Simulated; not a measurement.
Consider the ligand exchange at a B–C bond: `B/C(C)=C/F` + `N[SiH](F)F` → `BN[SiH](F)F` + `C/C=C\F`.

Isolated molecules relaxed with PBE0-D4/def2-TZVP; ΔE leaves out vibrations. CCSD(T)/CBS adds triple-zeta CCSD(T) − MP2 to the extrapolated MP2 energy (def2 sets, frozen cores). This one scheme is used for every species. Double bonds are as drawn, so ΔE can hold a change between cis and trans. Functionals use def2-TZVPP. B3LYP here is the variant with VWN-RPA as its local correlation; programs differ in this. Each species was taken in one conformer, which may not be the lowest.

Is it downhill or uphill in electronic energy at CCSD(T)/CBS, and by how much? (Best estimate.)

The program gave: Downhill: ΔE = -0.98 eV.

What do these levels give: PBE-D4, r2SCAN-D4, ωB97X-V, ωB97M-V, r2SCAN, PBE0, B3LYP, HF/def2-TZVPP, MP2/def2-TZVPP, SCS-MP2/def2-QZVPP, HF/CBS(def2), CCSD/CBS(def2)? (Estimate.)

Computed: PBE-D4 -0.93, r2SCAN-D4 -0.93, ωB97X-V -0.97, ωB97M-V -0.98, r2SCAN -0.93, PBE0 -0.95, B3LYP -0.99, HF/def2-TZVPP -1.02, MP2/def2-TZVPP -0.96, SCS-MP2/def2-QZVPP -0.98, HF/CBS(def2) -1.02, CCSD/CBS(def2) -1.00 eV.

Largest T1 diagnostic among the species: 0.012.

Wall times of runs on species here (7 to 11 atoms): PBE-D4/def2-TZVPP single point (4 runs), 1.7 to 3.2 s each; PBE0-D4/def2-TZVP vibrational analysis (3 runs), 71 s to 2.2 min each. They ran on 2 to 4 threads of various AMD EPYC, Arm Neoverse and Intel Xeon processors (where recorded). Some hosts were shared, so the times are rough. The program was a development build.
